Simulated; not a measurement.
Basis sets compared for trans-[Cr(NH3)2(CN)4]- (C4H6CrN6⁻). The state is a quartet with charge -1. Geometry PBE-D4/def2-SVP. The program on 4 threads of Intel Xeon Platinum 8259CL on a shared host; times are rough, and most runs start from earlier orbitals.

```xyz
17

Cr   -0.0003    0.0000    0.0001
N     0.5896   -1.7329    1.0044
H     1.6120   -1.8210    0.9639
H     0.1568   -2.5456    0.5485
H     0.2840   -1.6850    1.9837
N    -0.5890    1.7331   -1.0047
H    -0.3046    1.6747   -1.9897
H    -0.1370    2.5435   -0.5635
H    -1.6093    1.8342   -0.9434
C    -1.0464   -1.1328   -1.3624
N    -1.6398   -1.8044   -2.1329
C     1.0466    1.1305    1.3639
N     1.6421    1.7980    2.1362
C     1.6748   -0.1155   -1.1892
N     2.6377   -0.1838   -1.8710
C    -1.6764    0.1175    1.1882
N    -2.6406    0.1893    1.8679
```

```tsv
level	functions	energy (Eh)	HOMO (eV)	LUMO (eV)	wall time
PBE-D4/def2-SVPD	282	-1527.9245	-2.27	0.04	12 s
PBE0-D4/def2-SVPD	282	-1527.9225	-4.45	1.42	32 s
```

Q: Estimate the rows for PBE-D4/def2-TZVPD (with forces), PBE0-D4/def2-TZVPD.

A: 
| level | functions | energy (Eh) | HOMO (eV) | LUMO (eV) | wall time |
| --- | --- | --- | --- | --- | --- |
| PBE-D4/def2-TZVPD (with forces) | 472 | -1528.5937 | -2.24 | 0.04 | 31 s |
| PBE0-D4/def2-TZVPD | 472 | -1528.5914 | -4.40 | 1.43 | 71 s |
